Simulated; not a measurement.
Ideal-gas functions of AlBrH4O2Si (`[OH][Al]([Br])[O][SiH3]`) at 800 K and 1 bar, from a frequency run at PBE0-D4/def2-TZVP.

Molar mass 171.0 g/mol, point group C1 (symmetry number 1), electronic degeneracy 1, moments of inertia 183.716, 525.822, 703.628 u Å². Harmonic wavenumbers (cm⁻¹, unscaled): 25, 36, 72, 165, 206, 251, 347, 365, 570, 673, 733, 735, 899, 956, 956, 986, 1140, 2222, 2224, 2225, 3957.

Use S(trans) = R[1.5 ln M + 2.5 ln T − 1.1517]; rotational temperatures θ = 24.2544 K / I; S(rot) = R[ln(√π/σ · √(T³/θAθBθC)) + 1.5]; for each mode x = 1.438777 ν̃/T, S = R[x/(eˣ − 1) − ln(1 − e⁻ˣ)] and H = RT x/(eˣ − 1); 1 cm⁻¹ = 0.0119627 kJ/mol; R = 8.31446 J/(mol·K).

Q: By hand: the entropy, in J/(mol·K).

A: Translation 193.5. Rotation: θ = 0.132, 0.0461, 0.0345 K, giving 135.8. Vibration, mode by mode: 34.11, 31.08, 25.32, 18.45, 16.62, 15.00, 12.37, 11.96, 8.46, 7.22, 6.59, 6.57, 5.17, 4.76, 4.76, 4.56, 3.66, 0.78, 0.77, 0.77, 0.05, in all 219.0. Electronic 0.0. Sum 548.3 J/(mol·K).

Q: By hand: H − E and G − E in kJ/mol, counted from the electronic energy.

A: Zero-point energy ½ × 19743 × 0.0119627 = 118.1; thermal vibration 72.4; translation, rotation and pV give 4 RT = 26.6. H − E = 217.1 kJ/mol, and G − E = 217.1 − 800 × 548.3/1000 = -221.5 kJ/mol.

Vibration gives 40 % of the entropy, 90.5 J/(mol·K) of it from the modes under 150 cm⁻¹: soft modes count most, and the harmonic formula is weakest for them. The sum counts one conformer and one mirror image; others add a mixing term.

Wall times of runs on this molecule (9 atoms): PBE0-D4/def2-TZVP relaxation, 92 s; PBE0-D4/def2-TZVP vibrational analysis, 1.7 min. They ran on 4 threads (processor not recorded). The program was a development build.
